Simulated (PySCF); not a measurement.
Isomers of C4H11NSi3.

All values: PBE0/pcSseg-1 (PySCF) at GFN2-xTB geometries, gas phase, one conformer each.

Question: Rank by LUMO energy, highest first.
A. `[CH3:1][CH2:2][Si@@H:3]1[CH2:4][SiH2:5][Si@@H:6]1[C:7]#[N:8]` with C1–C2–Si3–C4 167°
B. `[CH3:1][SiH2:2][Si@@H:3]1[CH2:4][SiH2:5][C@@H:6]1[C:7]#[N:8]` with C1–Si2–Si3–C4 57°, Si2–Si3–C4–Si5 -110°, Si3–C4–Si5–C6 -7°, C4–Si5–C6–C7 126°, Si2–Si3–C6–Si5 110°
C. `[CH:1]#[C:2][C:3]1([SiH3:4])[SiH2:5][N:6]([CH3:7])[SiH2:8]1` with C2–C3–Si5–N6 122°, C3–Si5–N6–C7 179°, Si5–N6–Si8–C3 7°, C2–C3–Si8–N6 -122°
D. `[N:1]#[C:2][C@@H:3]1[SiH2:4][CH2:5][Si@@H:6]1[CH2:7][SiH3:8]` with C5–Si6–C7–Si8 -35°, C2–C3–Si4–C5 -129°, C3–Si4–C5–Si6 9°, Si4–C5–Si6–C7 106°, C2–C3–Si6–C5 129°

Answer: D (-0.45 eV), C (-0.71 eV), B (-0.93 eV), A (-1.40 eV).

Question: Rank by HOMO energy, highest first.
A. `[CH:1]#[C:2][CH2:3][C@@H:4]1[SiH2:5][SiH2:6][Si@H:7]1[NH2:8]` with C2–C3–C4–Si5 -179°, Si6–Si7–N8–H 175° and 38°
B. `[CH3:1][CH2:2][Si@@H:3]1[CH2:4][SiH2:5][Si@@H:6]1[C:7]#[N:8]` with C1–C2–Si3–C4 167°
C. `[N:1]#[C:2][C@@H:3]1[SiH2:4][CH2:5][Si@@H:6]1[CH2:7][SiH3:8]` with C5–Si6–C7–Si8 -35°, C2–C3–Si4–C5 -129°, C3–Si4–C5–Si6 9°, Si4–C5–Si6–C7 106°, C2–C3–Si6–C5 129°

Answer: A (-6.99 eV), B (-7.82 eV), C (-7.95 eV).

All values together:

```csv
SMILES,μ (D),HOMO (eV),LUMO (eV),lowest IAO charge (e),highest IAO charge (e),lowest Hirshfeld charge (e),highest Hirshfeld charge (e)
C#CC[C@@H]1[SiH2][SiH2][Si@H]1N,1.23,-6.99,-1.00,-0.821 (N),+0.759 (Si),-0.317 (N),+0.303 (Si)
C[SiH2][Si@@H]1C[SiH2][C@@H]1C#N,4.16,-7.88,-0.93,-0.819 (C),+0.794 (Si),-0.253 (C/N),+0.371 (Si)
N#C[C@@H]1[SiH2]C[Si@@H]1C[SiH3],4.49,-7.95,-0.45,-0.839 (C),+0.935 (Si),-0.257 (N/C),+0.390 (Si)
CC[Si@@H]1C[SiH2][Si@@H]1C#N,4.08,-7.82,-1.40,-0.814 (C),+0.641 (Si),-0.252 (C),+0.294 (Si)
C#CC1([SiH3])[SiH2]N(C)[SiH2]1,1.60,-6.95,-0.71,-0.764 (N),+0.911 (Si),-0.260 (N),+0.384 (Si)
```

Conformers: `[CH:1]#[C:2][CH2:3][C@@H:4]1[SiH2:5][SiH2:6][Si@H:7]1[NH2:8]` with C2–C3–C4–Si5 -179°, Si6–Si7–N8–H 175° and 38°; `[CH3:1][SiH2:2][Si@@H:3]1[CH2:4][SiH2:5][C@@H:6]1[C:7]#[N:8]` with C1–Si2–Si3–C4 57°, Si2–Si3–C4–Si5 -110°, Si3–C4–Si5–C6 -7°, C4–Si5–C6–C7 126°, Si2–Si3–C6–Si5 110°; `[N:1]#[C:2][C@@H:3]1[SiH2:4][CH2:5][Si@@H:6]1[CH2:7][SiH3:8]` with C5–Si6–C7–Si8 -35°, C2–C3–Si4–C5 -129°, C3–Si4–C5–Si6 9°, Si4–C5–Si6–C7 106°, C2–C3–Si6–C5 129°; `[CH3:1][CH2:2][Si@@H:3]1[CH2:4][SiH2:5][Si@@H:6]1[C:7]#[N:8]` with C1–C2–Si3–C4 167°; `[CH:1]#[C:2][C:3]1([SiH3:4])[SiH2:5][N:6]([CH3:7])[SiH2:8]1` with C2–C3–Si5–N6 122°, C3–Si5–N6–C7 179°, Si5–N6–Si8–C3 7°, C2–C3–Si8–N6 -122°.

Time and hardware: 5 timed runs behind this (PBE0/pcSseg-1 NMR shielding; inputs of 19 atoms) took 41 s to 2.9 min of wall time each (median 2.7 min), on one thread of various Arm Neoverse and Intel Xeon processors. The hosts were shared with other jobs.
